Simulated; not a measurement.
Species: Fe I. Configuration: [Ne] 3s2 3p5 3d6 4s2 5s1 (not the ground configuration).

All-electron calculation, non-relativistic Kohn-Sham, Tao-Mo meta-GGA, spin-polarised, spherical densities, point nucleus; open shells are filled with parallel spins first; meta-GGA in the generalised Kohn-Sham scheme. Program: a radial shooting solver on a logarithmic mesh with Libxc functionals.

Energy parts (hartree):
part                       energy
total                 -1261.09227
kinetic                1260.19850
electron-nucleus      -2990.53948
Hartree                 523.97762
exchange-correlation    -54.72891

Orbitals (lengths in bohr, moments of r in powers of bohr; <r^-3> diverges for s and p1/2; r(max) is where P^2 peaks):
| orbital | occ. | eigenvalue (hartree) | <r^2> | r(max) | <r^-3> |
|---|---|---|---|---|---|
| 1s up | 1 | -255.8482 | 0.004681 | 0.03894 | - |
| 1s down | 1 | -255.8300 | 0.004680 | 0.03894 | - |
| 2s up | 1 | -30.26010 | 0.08576 | 0.2247 | - |
| 2s down | 1 | -30.19285 | 0.08534 | 0.2245 | - |
| 2p up | 3 | -26.11364 | 0.06884 | 0.1810 | 462.3 |
| 2p down | 3 | -26.04126 | 0.06849 | 0.1809 | 463.7 |
| 3s up | 1 | -3.95515 | 0.7542 | 0.7048 | - |
| 3s down | 1 | -3.71006 | 0.7656 | 0.7063 | - |
| 3p up | 3 | -2.73244 | 0.8386 | 0.7122 | 58.72 |
| 3p down | 2 | -2.48930 | 0.8616 | 0.7146 | 57.00 |
| 3d up | 5 | -0.75938 | 1.255 | 0.6913 | 5.699 |
| 3d down | 1 | -0.54190 | 1.502 | 0.7020 | 5.237 |
| 4s up | 1 | -0.38421 | 7.418 | 2.179 | - |
| 4s down | 1 | -0.35177 | 8.220 | 2.269 | - |
| 5s up | 1 | -0.06523 | 64.03 | 7.145 | - |

The highest occupied level is 5s up at -1.775 eV. Virial ratio -V/T = 2.00071. The density falls to 0.001 e/bohr^3 at r = 4.20 bohr. The spin density at the nucleus is 1.344 e/bohr^3 (1s -0.357, 2s -1.815, 3s 1.753, 4s 1.192, 5s 0.572), a Fermi contact field of 70.5 T. The electron density at the nucleus is 1.194e+04 e/bohr^3. Summed over all electrons, <r^2> = 93.80 bohr^2, which gives a Langevin (diamagnetic) susceptibility term of -74.3 x 10^-6 cm^3/mol. Spin moment in Bohr magnetons: 6.

Empty levels of this run are not shown, since the potential may be unsettled where no density lies.

The run behind this needed 0.62 s on one thread (processor not recorded).
